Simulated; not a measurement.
Geometry (Å), basis def2-TZVPD:
```xyz
3

Si     0.85940    -0.21254     0.82318
H      1.90355    -0.47606    -0.29003
Cl    -0.81972     0.20304    -0.66085
```

Output of a run of the program:

```
Functional definition: B2PLYP
integrals: 0.06 GiB planned
611 factors; integrals over basis functions are off by at most 2.3e-3 eV
mean field: 0.37 GiB planned
mean field evaluation 1: about -20406.9105 eV, gradient 1.4e1 eV
mean field evaluation 2: about -20406.9460 eV, gradient 1.4e1 eV
mean field evaluation 4: about -20408.3153 eV, gradient 1.1e0 eV
mean field evaluation 8: about -20408.3385 eV, gradient 8.4e-2 eV
mean field evaluation 16: about -20408.3387 eV, gradient 7.3e-4 eV
mean field -20408.33866362 eV, -749.9926126193 hartree, gradient 5.1e-6 eV, S^2 0.762826; 0 other end points of the search recorded, 0 dependent functions left out
10 core orbitals not correlated
reference -20408.33879465 eV, -749.9926174346 hartree; 7, 6 occupied and 81, 82 virtual orbitals, 611 factors
second order -9.93578163 eV of doubles, -0.00000000 eV of singles
Total energy: -20411.02145569 eV, -750.0912034094 hartree
```

### Question
Write an input that produces this run.

### Answer
Several could match; the one computed here: 
Input:
```yaml
crystal:
  periodic: [false, false, false]
  atoms:
    - {symbol: Si, position_ang: [0.85940154, -0.21254147, 0.82318077]}
    - {symbol: H, position_ang: [1.90355144, -0.47605547, -0.29003220]}
    - {symbol: Cl, position_ang: [-0.81971605, 0.20303742, -0.66085286]}
basis:
  gaussian:
    orbitals: def2-TZVPD
hamiltonian:
  xc: {name: B2PLYP}
total_charge: -1
magnetization: {spin_polarized: true, initial_magnetization: 1}
correlation: {electrons: outside_noble_gas}
```
